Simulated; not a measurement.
Born–Oppenheimer molecular dynamics of C2H7AlBF (12 atoms, charge 0, multiplicity 1). It goes on from the last frame of an earlier run, with new velocities.

All numbers below come from UKS B3LYP-D4/STO-3G.

```json
{
  "ensemble": "NVE (velocity Verlet)",
  "time step": "1 fs",
  "steps asked": "32",
  "starting velocities drawn for": "300 K",
  "masses": "H 3.016 u",
  "seed": "564122"
}
```

First frame:

```xyz
12
Properties=species:S:1:pos:R:3
C -1.225 0.720 -0.367
C 0.058 -0.250 -0.374
Al 0.133 -1.205 1.278
B 1.450 0.418 -0.629
F 1.584 1.689 -0.442
H -1.022 1.593 0.234
H -2.119 0.299 0.076
H -1.521 1.042 -1.379
H -0.019 -0.933 -1.203
H 0.781 -2.602 1.342
H -0.071 -0.379 2.475
H 2.381 -0.264 -0.905
```

(1) What does the run give?

(2) What happens to the structure?

(3) How do temperature and energy run in time?

Results:

(1) All steps were run.

```yaml
steps_done: 32
time_covered: 32 fs
mean_temperature_over_the_second_half: 259 K
spread_of_the_potential_energy_over_the_second_half: 6.2 meV per atom
mean_potential_energy_of_the_second_half_above_the_start: 4.5 meV per atom
```

The conserved energy stayed within 0.088 meV per atom of its start (net change 0.034 meV per atom), so the integration is sound. A run of 0.032 ps of so small a system gives no equilibrium averages. Limits of this set-up: minimal basis.

(2) The same pairs are bonded in the first frame and the last. Pairs count as bonded within 1.25 times the sum of covalent radii (0.12 Å more for H–H). This is one draw of velocities; another would differ in detail.

(3) 
| time (fs) | T (K) | potential energy less start (eV) | conserved less start (meV/atom) |
| --- | --- | --- | --- |
| 0 | 300 | 0.000 | 0.00 |
| 1 | 301 | -0.001 | 0.00 |
| 2 | 301 | -0.001 | 0.00 |
| 3 | 300 | 0.001 | 0.00 |
| 4 | 297 | 0.004 | -0.01 |
| 5 | 292 | 0.011 | 0.00 |
| 6 | 286 | 0.019 | 0.03 |
| 7 | 282 | 0.023 | 0.05 |
| 8 | 284 | 0.021 | 0.05 |
| 9 | 292 | 0.010 | 0.04 |
| 10 | 305 | -0.006 | 0.02 |
| 11 | 320 | -0.025 | 0.00 |
| 12 | 332 | -0.042 | -0.02 |
| 13 | 342 | -0.054 | -0.02 |
| 14 | 346 | -0.060 | -0.02 |
| 15 | 347 | -0.060 | -0.01 |
| 16 | 344 | -0.056 | 0.00 |
| 17 | 340 | -0.051 | 0.01 |
| 18 | 336 | -0.047 | 0.00 |
| 19 | 332 | -0.041 | -0.03 |
| 20 | 322 | -0.029 | -0.05 |
| 21 | 305 | -0.006 | -0.05 |
| 22 | 279 | 0.027 | -0.02 |
| 23 | 249 | 0.066 | 0.02 |
| 24 | 221 | 0.103 | 0.06 |
| 25 | 200 | 0.130 | 0.08 |
| 26 | 189 | 0.145 | 0.09 |
| 27 | 189 | 0.144 | 0.07 |
| 28 | 198 | 0.133 | 0.04 |
| 29 | 210 | 0.116 | 0.00 |
| 30 | 221 | 0.102 | -0.02 |
| 31 | 227 | 0.094 | -0.01 |
| 32 | 232 | 0.088 | 0.03 |

Time of the run: 120 s on 1 thread of Arm Neoverse V1 (shared host), peak memory 0.13 GiB.
